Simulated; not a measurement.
Reactions of AlH7OSiSn (`[AlH2][O][SnH2][SiH3]`).

Gas-phase electronic energies from the program, PBE0-D4/def2-TZVP geometries. CBS: MP2 limit from def2 TZ/QZ plus the TZ coupled-cluster correction, frozen cores. This one scheme is used for every species. DFT in def2-TZVPP. def2 core potentials past Kr. For Ga, Sn outer-core shells are correlated without core-valence functions, which leaves a few kJ/mol of doubt a bond. Scalar relativity is left out up to krypton. One conformer a species, not always the lowest.

```csv
reaction,B2PLYP (kcal/mol),CCSD(T)/CBS(def2) (kcal/mol)
`[AlH2][O][SnH2][SiH3]` + `[AlH2][NH][SiH3]` → `[SiH3][NH][SnH2][SiH3]` + `[AlH2][O][AlH2]`,-6.7,-7.1
`[AlH2][O][SnH2][SiH3]` + `[BH2][GaH2]` → `[BH2][SnH2][SiH3]` + `[AlH2][O][GaH2]`,-15.2,-13.6
`[AlH2][O][SnH2][SiH3]` + `N=CCCl` → `[SiH3][SnH2][CH2]Cl` + `N=C[O][AlH2]`,13.6,14.5
`[AlH2][O][SnH2][SiH3]` + `[Cl][GaH2]` → `[SiH3][SnH2][Cl]` + `[AlH2][O][GaH2]`,-4.5,-3.4
`[AlH2][O][SnH2][SiH3]` + BH₃ → `[BH2][SnH2][SiH3]` + `[OH][AlH2]`,8.4,8.0
`[AlH2][O][SnH2][SiH3]` + `CCBS` → `[SiH3]CBS` + `[CH3][SnH2][O][AlH2]`,-5.5,-6.1
`[AlH2][O][SnH2][SiH3]` + `C[SiH](C)[NH][AlH2]` → `C[SiH]([SiH3])[NH][AlH2]` + `[CH3][SnH2][O][AlH2]`,10.7,10.3
`[AlH2][O][SnH2][SiH3]` + `CN[SiH](O)O` → `C[NH][SnH2][SiH3]` + `O[SiH](O)[O][AlH2]`,-6.0,-5.9
`[AlH2][O][SnH2][SiH3]` + ethane → `[CH3][SnH2][SiH3]` + `C[O][AlH2]`,24.8,25.4
`[AlH2][O][SnH2][SiH3]` + `CC[Si]OC` → `CC[Si]O[SiH3]` + `[CH3][SnH2][O][AlH2]`,-37.2,-38.0
```

Largest T1 diagnostic: 0.015, for `[AlH2][O][GaH2]`.

Wall-clock times of runs on species here (4 to 15 atoms): PBE0-D4/def2-TZVPP single point (27 runs), 0.45 to 6.5 s each on 2 to 4 threads, plus one NVIDIA H100 GPU for one of the runs; PBE0-D4/def2-TZVP vibrational analysis (19 runs), 3.5 s to 4.3 min each on 2 to 4 threads. They ran on various AMD EPYC and Arm Neoverse processors (where recorded). Some hosts and some GPUs were shared, and the program was a development build.
